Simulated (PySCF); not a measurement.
The gradient vanishes at this geometry of [ZnH2]+.

```xyz
3

Zn     0.2468     0.0319    -0.2489
H      0.1689    -1.5462     0.2203
H     -0.4128     1.5179     0.0212
```
Charge +1, spin multiplicity 2.

Task: A frequency calculation with PBE0-D3(BJ)/def2-SVP, unrestricted, density fitting in PySCF 2.14.0 follows. What does it show?

Result: Minimum. Harmonic wavenumbers (cm⁻¹): 195, 990, 1469. Grid noise in these wavenumbers is a few cm⁻¹. No other multiplicity that converged ends lower. At this point <S²> = 0.79.
